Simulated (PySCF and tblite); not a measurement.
C₅H₇F₃, numbered as in [CH2:1]=[CH:2][CH2:3][CH2:4][C:5]([F:6])([F:7])[F:8].

Free energies: PBE0-D3(BJ)/def2-TZVP on PBE0-D3(BJ)/def2-SVP structures plus GFN2-xTB thermal terms, symmetry and mirror images included. Conformers within 4 kcal/mol (GFN2-xTB free energy) were kept, 7 at most. Couplings: B3LYP/pcSseg-1 with pcJ-1 on H, F (gas phase; spin-dipole term only for pairs with B, N, F, Si or P). Couplings are for ¹⁹F, ¹H; a prime marks the second kind of pair between the same two sets of atoms. Of two unlike H on one atom, a is the less shielded (PBE0/pcSseg-1). (PySCF 2.14, tblite 0.8.)

Torsions listed: C1–C2–C3–C4, C2–C3–C4–C5. Of a mirror pair one member is shown.

```csv
conformer,shape,weight %
1,"119°, 179°",59.2
2,"2°, -178°",24.4
3,"-116°, -70°",9.0
4,"-125°, 68°",6.3
5,"-2°, -84°",1.2
```

(1) Give the couplings in each conformer and the averages at 298.15 K (pairs that fast motion interchanges averaged).

Computed couplings to fluorine can be off by tens of per cent at such levels.

F–F couplings are left out: such levels miss them by tens of Hz and can give the wrong sign.

Results:

(1) 
```tsv
coupling	pairs	1	2	3	4	average (Hz)
⁵J(H2,F6)	3	0.6	1.0	2.6	1.0	0.9
³J(H4,F6)	6	9.7	9.8	10.6	9.9	9.8
²J(H1b,H1a)	1	1.8	0.9	2.1	1.7	1.6
³J(H1b,H2)	1	11.1	12.1	11.2	11.3	11.4
⁴J(H1b,H3)	2	-1.6	-3.4	-1.4	-2.0	-2.1
³J(H1a,H2)	1	17.5	18.5	17.6	17.5	17.7
⁴J(H1a,H3)	2	-1.8	-3.4	-1.6	-1.9	-2.2
³J(H2,H3)	2	8.5	4.7	8.8	8.1	7.5
²J(H3,H3)	1	-14.7	-22.3	-15.8	-16.4	-16.8
³J(H3,H4)	2	15.6	15.1	2.8	3.0	13.5
³J(H3,H4′)	2	4.4	4.0	10.8	10.8	5.3
²J(H4,H4)	1	-15.7	-15.5	-16.1	-16.3	-15.8
```

Cost: the run behind this (15 atoms in its input) took 6 min on one thread of Intel Xeon 6975P-C. The host was shared with other jobs.
